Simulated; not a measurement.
Series SnH2MeX: r2SCAN-D4/def2-TZVP single points on relaxed structures, gas phase. Core potentials for I, Sn, no spin–orbit coupling. Binding counts from free atoms in the multiplicity of their measured ground term, without zero-point energy. A dash marks a value that wasn't run or was left out as unsound. The structures are stationary points that may keep the symmetry of their start. Remarks come from the PBE and PBE0 runs and from stability tests at other levels; not every state was tested. HOMO above LUMO (over both spins in singlets and doublets, within one spin in higher multiplets; at PBE or PBE0), or a gap under 0.15 eV within one spin, warns that the state may not be the lowest or that an electron is smeared out.

| species | atoms | state | geometry | HOMO (eV) | LUMO (eV) | gap (eV) | vertical IE (eV) | vertical triplet (eV) | binding per atom (eV) | point group (within 0.1 Å) | remarks |
| --- | --- | --- | --- | --- | --- | --- | --- | --- | --- | --- | --- |
| SnH2MeI (CH5ISn) | 8 | singlet | PBE0-D4/def2-SVP | -6.52 | -1.67 | 4.86 | 9.30 | 4.62 | 3.01 | – | gap within one spin near zero at PBE or PBE0 (+1 doublet), gap within one spin near zero at PBE or PBE0 (triplet) |
| SnH2Me(SiH3) (CH8SiSn) | 11 | singlet | r2SCAN-D4/def2-SVP | -6.92 | -0.49 | 6.43 | 9.51 | 5.63 | 3.06 | – | – |
| SnH2Me(OMe) (C2H8OSn) | 12 | singlet | PBE-D4/def2-SVP | -6.04 | -0.67 | 5.38 | 9.19 | 5.14 | 3.47 | – | gap within one spin near zero at PBE or PBE0 (+1 doublet), HOMO above LUMO (+1 doublet) |
| SnH2Me(vinyl) (C3H8Sn) | 12 | singlet | PBE-D4/def2-SVP | -6.76 | -1.11 | 5.65 | 9.32 | 3.94 | 3.62 | – | – |
| SnH2Me(NHMe) (C2H9NSn) | 13 | singlet | PBE-D4/def2-SVP | -5.27 | -0.28 | 4.98 | 8.20 | 4.48 | 3.40 | – | – |
| SnH2Me(NEt2) (C5H15NSn) | 22 | singlet | r2SCAN-D4/def2-SVP | -4.71 | -0.11 | 4.60 | – | 4.28 | 3.75 | – | – |

Problem. Estimate the rows for SnH2MeCl (CH5ClSn) (singlet, r2SCAN-D4/def2-TZVP geometry); SnH2MeBr (CH5BrSn) (singlet, PBE-D4/def2-SVP geometry); SnH2MeF (CH5FSn) (singlet, PBE-D4/def2-TZVP geometry).

Solution. 
```tsv
species	atoms	state	geometry	HOMO (eV)	LUMO (eV)	gap (eV)	vertical IE (eV)	vertical triplet (eV)	binding per atom (eV)	point group (within 0.1 Å)	remarks
SnH2MeCl (CH5ClSn)	8	singlet	r2SCAN-D4/def2-TZVP	-7.31	-1.01	6.30	10.17	5.90	3.13	–	gap within one spin near zero at PBE or PBE0 (+1 doublet), gap within one spin near zero at PBE or PBE0 (triplet), HOMO above LUMO (triplet)
SnH2MeBr (CH5BrSn)	8	singlet	PBE-D4/def2-SVP	-6.98	-1.52	5.47	9.84	5.20	3.07	–	gap within one spin near zero at PBE or PBE0 (+1 doublet), gap within one spin near zero at PBE or PBE0 (triplet)
SnH2MeF (CH5FSn)	8	singlet	PBE-D4/def2-TZVP	-7.67	-0.88	6.79	10.61	6.27	3.26	–	gap within one spin near zero at PBE or PBE0 (+1 doublet), gap within one spin near zero at PBE or PBE0 (triplet), HOMO above LUMO (triplet)
```

The gap (eV) runs from 4.60 (SnH2Me(NEt2)) to 6.79 (SnH2MeF). The vertical IE (eV) runs from 8.20 (SnH2Me(NHMe)) to 10.61 (SnH2MeF). The vertical triplet (eV) runs from 3.94 (SnH2Me(vinyl)) to 6.27 (SnH2MeF).

Wall-clock times, where recorded: PBE0-D4/def2-TZVP single point (9 runs, 8 to 22 atoms), 1.3 to 24 s each on 2 to 4 threads; PBE-D4/def2-TZVP relaxation (8 atoms), 4.6 s on 4 threads; r2SCAN-D4/def2-TZVP relaxation (8 atoms), 8 s on 4 threads; PBE0-D4/def2-SVP relaxation (8 atoms), 9 s on 4 threads; r2SCAN-D4/def2-TZVP single point (26 runs, 8 to 22 atoms), 2.3 to 61 s each on 2 to 4 threads; PBE-D4/def2-SVP relaxation (4 runs, 8 to 13 atoms), 6 to 85 s each on 2 to 4 threads; r2SCAN-D4/def2-SVP relaxation (2 runs, 11 to 22 atoms), 20 to 68 s each on 4 threads. They ran on various Arm Neoverse and Intel Xeon processors. Launch command of the longest: `dft run in.yaml --threads 4 --pin off --events-out ev --progress --plain --max-ram 3916MiB`. The times give a sense of scale, and aren't a controlled comparison. The hosts were shared with other jobs. The program was a development build.
